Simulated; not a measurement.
`C=C[SiH2]BF`. Charge 0, multiplicity 1.

```xyz
11

C    -0.783   -1.462    0.855
C    -1.191   -0.601   -0.073
Si   -0.153    0.795   -0.740
B     1.725    0.952    0.027
F     2.187    0.125    0.953
H    -1.425   -2.262    1.215
H     0.206   -1.410    1.298
H    -2.199   -0.720   -0.469
H    -0.838    2.103   -0.508
H    -0.019    0.673   -2.223
H     2.489    1.809   -0.335
```

What are the harmonic wavenumbers in cm⁻¹ at PBE0-D4/def2-TZVP (finite differences of forces, unscaled)? (Estimate.)

The program gave: 54, 88, 115, 247, 339, 426, 481, 564, 658, 727, 830, 835, 927, 1009, 1030, 1050, 1108, 1292, 1315, 1447, 1671, 2180, 2186, 2564, 3128, 3142, 3223.

Is this a minimum?

Yes, all 27 modes are real.

Give the ideal-gas thermochemistry at 298.15 K and 1 bar (rigid rotor, harmonic oscillator; point group Cs, symmetry number 1).

Zero-point energy 195.2 kJ/mol; H(298) − E = 216.8 kJ/mol; entropy 353.1 J/(mol·K), of which translation 164.7, rotation 112.5, vibration 75.9; G(298) − E = 111.5 kJ/mol. Modes under 100 cm⁻¹ are hindered rotations or soft bends, so the harmonic entropy is rough.

Wall-clock times of runs on this molecule (11 atoms): PBE0-D4/def2-TZVP relaxation, 26 s; PBE0-D4/def2-TZVP vibrational analysis, 2.3 min. They ran on 4 threads of Arm Neoverse V1. The hosts were shared, so the times are rough. The program was a development build.
